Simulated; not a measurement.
Task: Coulomb parameter of the 4f shell of neutral thulium in the model configuration [Xe] 4f11.5 6s2 6p1.5, as a second difference U = [E(n + 0.25) + E(n - 0.25) - 2 E(n)] / (0.25)^2 with all orbitals relaxed. "Bare": the charge of the atom changes with n. "Screened": the 6p shell takes up the change at fixed total charge, which measures U(4f,4f) + U(6p,6p) - 2 U(4f,6p). Calculated with a radial shooting solver on a logarithmic mesh with Libxc functionals: Dirac Kohn-Sham, PBEsol, spin-unpolarised, spherical densities, finite nucleus; open shells are shared between the two j in proportion to 2j + 1; Fermi nuclear charge, rms radius 5.2256 fm. Estimate both.

Result: U(bare) = 16.278 eV, U(screened by 6p) = 10.133 eV, against the Slater integral F0(4f,4f) = 34.294 eV with frozen orbitals. The step up makes a negative ion, whose loosely bound charge lowers the bare value.

Cost: 5 timed runs behind this took 0.15 to 0.16 s of wall time each (median 0.15 s), on one thread of Arm Neoverse V2. The hosts were shared, so the times are rough.
